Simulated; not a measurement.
Isolated molecules relaxed with PBE0-D4/def2-TZVP; ΔE leaves out vibrations. CCSD(T)/CBS adds triple-zeta CCSD(T) − MP2 to the extrapolated MP2 energy (def2 sets, frozen cores). This one scheme is used for every species. Functionals use def2-TZVPP. HSE06 is defined as in plane-wave codes. Each species was taken in one conformer, which may not be the lowest.

`BN(B)CC` + `N=CO` → `BN=CO` + `BNCC`  (ligand exchange at a B–N bond)

(1) Is it downhill or uphill in electronic energy at CCSD(T)/CBS, and by how much? (An estimate is asked.)

(2) What do these levels give: HSE06-D4, B2PLYP, MP2/def2-SVP, SCS-MP2/def2-TZVPP, CCSD/def2-TZVPP, SCS-MP2/def2-QZVPP? (Estimate.)

Largest T1 diagnostic among the species: 0.015.

## Answers

(1) The program gave: Downhill: ΔE = -0.8 kcal/mol.

(2) The calculation gave: HSE06-D4 -4.4, B2PLYP -3.4, MP2/def2-SVP -3.1, SCS-MP2/def2-TZVPP -0.2, CCSD/def2-TZVPP -0.4, SCS-MP2/def2-QZVPP -0.2 kcal/mol.

From BLYP to BHLYP (50 % exact exchange), in def2-TZVPP and without D4, ΔE moves by +4.6 kcal/mol. At CCSD(T), def2-SVP lies −2.8 kcal/mol from the extrapolated value and def2-TZVPP +0.1 kcal/mol. Leaving LDA and LC-ωPBE aside and taking each functional with its dispersion term where it has one, the values, not all of them listed here, spread over 4.8 kcal/mol, from PBE-D4 to ωB97X-V. LDA lies −1.0 kcal/mol from PBE without D4.

Wall-clock times of runs on species here (6 to 14 atoms): LC-wPBE/def2-TZVPP single point (2 runs), 0.9 to 3.3 s each on 2 threads; HSE06-D4/def2-TZVPP single point, 3.6 s on 2 threads; MP2/def2-QZVPP single point (3 runs), 22 to 32 s each on 2 to 4 threads; CCSD(T)/def2-QZVPP single point, 9.2 min on 2 threads. They ran on various AMD EPYC and Arm Neoverse processors (where recorded). Some hosts were shared, and the program was a development build.
